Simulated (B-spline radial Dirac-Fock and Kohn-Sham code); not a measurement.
## Magnetic form factor of the 4f shell of Pu⁴³⁺

System: plutonium as Pu⁴³⁺, configuration 1s2 2s2 2p6 3s2 3p6 3d10 4s2 4p6 4d10 4f5.

Method: Dirac-Fock densities. Computed with a radial B-spline solver. ⟨j_K⟩ is the integral of the 4f radial density with the spherical Bessel function j_K(4πsr), s = sin θ/λ.

Hund's rules give S = 5/2, L = 5, J = 5/2 for 4f5, so g = 0.286, and the dipole approximation is F = ⟨j0⟩ + C₂⟨j2⟩ with C₂ = (2 − g)/g = 6.000.

```tsv
s (Å⁻¹)	⟨j0⟩	⟨j2⟩	⟨j4⟩	⟨j6⟩	F (dipole)
0	1.0000	0.0000	0.0000	0.0000	1.0000
0.05	0.9981	0.0007	0.0000	0.0000	1.0026
0.06	0.9973	0.0011	0.0000	0.0000	1.0037
0.08	0.9952	0.0019	0.0000	0.0000	1.0066
0.1	0.9926	0.0030	0.0000	0.0000	1.0104
0.13	0.9875	0.0050	0.0000	0.0000	1.0174
0.16	0.9811	0.0075	0.0000	0.0000	1.0263
0.21	0.9677	0.0128	0.0001	0.0000	1.0447
0.27	0.9471	0.0209	0.0002	0.0000	1.0726
0.34	0.9174	0.0325	0.0004	0.0000	1.1121
0.43	0.8710	0.0501	0.0011	0.0000	1.1719
0.55	0.7974	0.0773	0.0027	0.0001	1.2615
0.7	0.6919	0.1142	0.0064	0.0002	1.3771
0.89	0.5485	0.1594	0.0147	0.0008	1.5048
1.13	0.3730	0.2042	0.0308	0.0028	1.5982
1.44	0.1865	0.2307	0.0582	0.0087	1.5705
```

Radial moments of the shell: ⟨r²⟩ = 0.1010, ⟨r⁴⟩ = 0.01624, ⟨r⁶⟩ = 0.003822 in powers of bohr.
